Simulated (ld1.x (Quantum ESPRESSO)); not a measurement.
**PBE PAW dataset for Sn (Z = 50), fully relativistic all-electron reference.**

Input for ld1.x (Quantum ESPRESSO) 7.5:

```
&input
   title='Sn', zed=50., rel=2, dft='PBE', iswitch=3,
   config='[Kr] 4d10 5s1.5 5p2.5', rel_dist='average',
   nld=5, rlderiv=2.55, eminld=-4.0, emaxld=5.0, deld=0.02
 /
 &inputp
   pseudotype=3, lpaw=.true., tm=.true., lloc=-2, rcloc=2.20,
   nlcc=.true., new_core_ps=.true., rcore=0.70,
   which_augfun='BESSEL', rmatch_augfun=1.20,
   file_pseudopw='Sn.UPF', file_wfcaegen='ae.wfc', file_wfcncgen='nc.wfc', file_beta='beta', file_chi='chi', file_wfcusgen='us.wfc'
 /
6
5S  1  0   1.50   0.00  1.80  2.35  0.0
5S  1  0   0.00   4.50  1.80  2.35  0.0
5P  2  1   2.50   0.00  1.70  2.25  0.0
5P  2  1   0.00   0.95  1.70  2.25  0.0
4D  3  2  10.00   0.00  1.10  1.45  0.0
4D  3  2   0.00  -1.55  1.10  1.45  0.0
 &test
   configts(1)='4d10 5s1.5 5p2.5'
 /
```

Command:

```bash
ld1.x < Sn.in > Sn.out
```

Output (shortened: banner, matrices, multipoles, cross overlaps and the repeated all-electron block are left out):

```
Program LD1 v.7.5
     --------------------------- All-electron run ----------------------------

     Sn
     dirac relativistic calculation

     atomic number is 50.00
     dft =PBE   lsd =0 sic =0 latt =0  beta=0.20 tr2=1.0E-14
     Exchange-correlation= PBE
                           (   1   4   3   4   0   0   0)
     mesh =1243 r(mesh) = 100.78374 a.u. xmin = -7.00 dx = 0.01250
     1 Ry =  13.60569312 eV, c = 137.03599908

     n l j   nl                  e(Ry)          e(Ha)          e(eV)
     Spin orbit split results
     1 0 0.5 1S 1( 2.00)     -2131.1631     -1065.5815    -28995.9507
     2 0 0.5 2S 1( 2.00)      -321.6799      -160.8400     -4376.6780
     2 1 0.5 2P 1( 2.00)      -300.4692      -150.2346     -4088.0922
     2 1 1.5 2P 1( 4.00)      -283.5177      -141.7588     -3857.4545
     3 0 0.5 3S 1( 2.00)       -62.1254       -31.0627      -845.2595
     3 1 0.5 3P 1( 2.00)       -53.5118       -26.7559      -728.0648
     3 1 1.5 3P 1( 4.00)       -50.4163       -25.2082      -685.9493
     4 0 0.5 4S 1( 2.00)        -9.8936        -4.9468      -134.6088
     4 1 0.5 4P 1( 2.00)        -7.0306        -3.5153       -95.6568
     4 1 1.5 4P 1( 4.00)        -6.4744        -3.2372       -88.0881
     3 2 1.5 3D 1( 4.00)       -35.1988       -17.5994      -478.9041
     3 2 2.5 3D 1( 6.00)       -34.5599       -17.2800      -470.2114
     4 2 1.5 4D 1( 4.00)        -1.9989        -0.9994       -27.1962
     4 2 2.5 4D 1( 6.00)        -1.9222        -0.9611       -26.1527
     5 0 0.5 5S 1( 1.50)        -0.8073        -0.4037       -10.9841
     5 1 0.5 5P 1( 0.83)        -0.3185        -0.1592        -4.3328
     5 1 1.5 5P 1( 1.67)        -0.2843        -0.1422        -3.8687
     Averaged results
     1 0     1S 1( 2.00)     -2131.1631     -1065.5815    -28995.9507
     2 0     2S 1( 2.00)      -321.6799      -160.8400     -4376.6780
     2 1     2P 1( 6.00)      -289.1682      -144.5841     -3934.3337
     3 0     3S 1( 2.00)       -62.1254       -31.0627      -845.2595
     3 1     3P 1( 6.00)       -51.4482       -25.7241      -699.9878
     4 0     4S 1( 2.00)        -9.8936        -4.9468      -134.6088
     4 1     4P 1( 6.00)        -6.6598        -3.3299       -90.6110
     3 2     3D 1(10.00)       -34.8155       -17.4077      -473.6885
     4 2     4D 1(10.00)        -1.9529        -0.9764       -26.5701
     5 0     5S 1( 1.50)        -0.8073        -0.4037       -10.9841
     5 1     5P 1( 2.50)        -0.2957        -0.1479        -4.0234

     final scf error:  3.5E-15 reached in  31 iterations

     Etot =  -12357.756726 Ry,   -6178.878363 Ha, -168135.845697 eV

     Ekin =   13012.714773 Ry,    6506.357386 Ha,  177047.003898 eV
     Encl =  -29995.556953 Ry,  -14997.778477 Ha, -408110.342961 eV
     Eh   =    4955.477769 Ry,    2477.738885 Ha,   67422.709804 eV
     Exc  =    -330.392314 Ry,    -165.196157 Ha,   -4495.216437 eV

     normalization and overlap integrals

     s(1S/1S) =  1.000000  <r> =   0.0291  <r2> =    0.0011  r(max) =   0.0188
     s(2S/2S) =  1.000000  <r> =   0.1251  <r2> =    0.0185  r(max) =   0.1068
     s(2P/2P) =  1.000000  <r> =   0.1058  <r2> =    0.0138  r(max) =   0.0821
     s(2P/2P) =  1.000000  <r> =   0.1112  <r2> =    0.0151  r(max) =   0.0863
     s(3S/3S) =  1.000000  <r> =   0.3391  <r2> =    0.1316  r(max) =   0.3090
     s(3P/3P) =  1.000000  <r> =   0.3299  <r2> =    0.1265  r(max) =   0.2939
     s(3P/3P) =  1.000000  <r> =   0.3411  <r2> =    0.1350  r(max) =   0.3051
     s(4S/4S) =  1.000000  <r> =   0.8186  <r2> =    0.7585  r(max) =   0.7505
     s(4P/4P) =  1.000000  <r> =   0.8656  <r2> =    0.8564  r(max) =   0.7695
     s(4P/4P) =  1.000000  <r> =   0.8953  <r2> =    0.9163  r(max) =   0.7989
     s(3D/3D) =  1.000000  <r> =   0.3125  <r2> =    0.1160  r(max) =   0.2498
     s(3D/3D) =  1.000000  <r> =   0.3161  <r2> =    0.1186  r(max) =   0.2530
     s(4D/4D) =  1.000000  <r> =   1.0888  <r2> =    1.4099  r(max) =   0.8829
     s(4D/4D) =  1.000000  <r> =   1.1034  <r2> =    1.4490  r(max) =   0.8940
     s(5S/5S) =  1.000000  <r> =   2.3799  <r2> =    6.4704  r(max) =   2.0147
     s(5P/5P) =  1.000000  <r> =   3.0897  <r2> =   11.1624  r(max) =   2.4608
     s(5P/5P) =  1.000000  <r> =   3.2400  <r2> =   12.2878  r(max) =   2.5869

     ------------------------ End of All-electron run ------------------------

     --------------------- Generating PAW atomic setup --------------------

      Generating local potential from pseudized AE potential:
      Matching radius rcloc =   2.2000
      Enforcing V''(0)=0 (lloc=-2)

      Local pseudo, rcloc= 2.199 Estimated cut-off energy=     6.65 Ry

      Computing core charge for nlcc:

       r > 0.71 : true rho core
      Core charge pseudized with two Bessel functions
      Integrated core pseudo-charge :  12.17

     Fully relativistic calculation: |psi|^2

     Wfc 5S LC norm =  0.99992736 SC norm =  0.00007008 missing  0.00000255
     Speed at rcutus      0.492 a.u.,  v/c =  0.003593,  (v/c)^2 =  0.00001291

     Wfc 5P LC norm =  0.99995819 SC norm =  0.00004162 missing  0.00000019
     Speed at rcutus      0.657 a.u.,  v/c =  0.004794,  (v/c)^2 =  0.00002299

     Wfc 5P LC norm =  0.99996214 SC norm =  0.00003305 missing  0.00000481
     Speed at rcutus      0.639 a.u.,  v/c =  0.004664,  (v/c)^2 =  0.00002176

     Wfc 4D LC norm =  0.99967753 SC norm =  0.00032244 missing  0.00000003
     Speed at rcutus      1.063 a.u.,  v/c =  0.007759,  (v/c)^2 =  0.00006020

     Wfc 4D LC norm =  0.99968481 SC norm =  0.00031495 missing  0.00000024
     Speed at rcutus      1.094 a.u.,  v/c =  0.007984,  (v/c)^2 =  0.00006375
      Wfc-us  5S rcutus= 2.370  Estimated cut-off energy=     8.39 Ry
      Wfc-us  5S rcutus= 2.370  Estimated cut-off energy=    19.96 Ry
      Wfc-us  5P rcutus= 2.255  Estimated cut-off energy=    14.47 Ry
      Wfc-us  5P rcutus= 2.255  Estimated cut-off energy=    14.33 Ry
      Wfc-us  5P rcutus= 2.255  Estimated cut-off energy=    16.64 Ry
      Wfc-us  5P rcutus= 2.255  Estimated cut-off energy=    16.27 Ry
      Wfc-us  4D rcutus= 1.438  Estimated cut-off energy=    56.97 Ry
      Wfc-us  4D rcutus= 1.438  Estimated cut-off energy=    56.88 Ry
      Wfc-us  4D rcutus= 1.438  Estimated cut-off energy=    59.49 Ry
      Wfc-us  4D rcutus= 1.438  Estimated cut-off energy=    58.84 Ry

     Required augmentation: BESSEL   radius:    1.200000
     Suggested rho cutoff for augmentation:  68.17 Ry

     Estimated PAW energy = -442.400685 Ryd

     ------------------- End of pseudopotential generation -------------------

     Computing logarithmic derivative in   2.53894
     Computing logarithmic derivative in   2.53894
     Computing the partial wave expansion
     R is outside the sphere for l=    0 j= 0.50
     R is outside the sphere for l=    0 j= 0.50
     R is outside the sphere for l=    1 j= 0.50
     R is outside the sphere for l=    1 j= 0.50
     R is outside the sphere for l=    1 j= 1.50
     R is outside the sphere for l=    1 j= 1.50
     R is outside the sphere for l=    2 j= 1.50
     R is outside the sphere for l=    2 j= 1.50
     R is outside the sphere for l=    2 j= 2.50
     R is outside the sphere for l=    2 j= 2.50

     ---------------------- Testing the pseudopotential ----------------------

     Sn
     dirac relativistic calculation

     atomic number is 50.00   valence charge is 14.00
     dft = SLA  PW   PBX  PBC   lsd =0 sic =0 latt =0  beta=0.20 tr2=1.0E-14
     mesh =1243 r(mesh) = 100.78374 xmin = -7.00 dx = 0.01250

     n l  j  nl             e AE (Ry)       e PS (Ry)    De AE-PS (Ry)
     3 2 1.5 4D   1( 4.00)       -1.99888       -1.99888       -0.00000
     3 2 2.5 4D   1( 6.00)       -1.92219       -1.92218       -0.00000
     1 0 0.5 5S   1( 1.50)       -0.80732       -0.80732        0.00000
     2 1 0.5 5P   1( 0.83)       -0.31846       -0.31846       -0.00000
     2 1 1.5 5P   1( 1.67)       -0.28435       -0.28435        0.00000

     eps = 3.0E-16  iter =  4

     Etot =  -12357.756726 Ry,   -6178.878363 Ha, -168135.845697 eV
     Etotps =  -442.400666 Ry,    -221.200333 Ha,   -6019.167703 eV

     Ekin =     256.530813 Ry,     128.265407 Ha,    3490.279522 eV
     Encl =    -488.620106 Ry,    -244.310053 Ha,   -6648.015217 eV
     Ehrt =     120.080951 Ry,      60.040476 Ha,    1633.784574 eV
     Ecxc =    -330.392325 Ry,    -165.196162 Ha,   -4495.216583 eV
     (Ecc =     -26.035182 Ry,     -13.017591 Ha,    -354.226694 eV)

     ---------------------- End of pseudopotential test ----------------------
```

Generation and configuration tests took about 2.8 s on one core of a shared server CPU.
